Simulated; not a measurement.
C2H9FSi2, SMILES [Si@H](F)(C[SiH3])C.

The structure is a stationary point at TPSSh-D3(BJ)/def2-SVP. The structure was generated by enumeration; whether it is a known compound was not checked. One conformer was computed; it need not be the lowest.

Two levels are set side by side: PBE/def2-SVPD and CAM-B3LYP/def2-SVPD. Energy differences of separate SCF runs at the same geometry; the states with an electron removed or added have multiplicity 2 and 2. Differences are taken from unrounded values.

| quantity | CAM-B3LYP |
|---|---|
| vertical ionisation energy (eV) | 10.74 |
| vertical singlet–triplet gap (eV) | 7.92 |

### Question
What does PBE give, and how far is it from CAM-B3LYP? (An estimate is asked for; the answer gives what the named calculation found.)

### Answer

```tsv
quantity	PBE	PBE minus CAM-B3LYP
vertical ionisation energy (eV)	10.11	-0.62
vertical singlet–triplet gap (eV)	6.98	-0.94
```
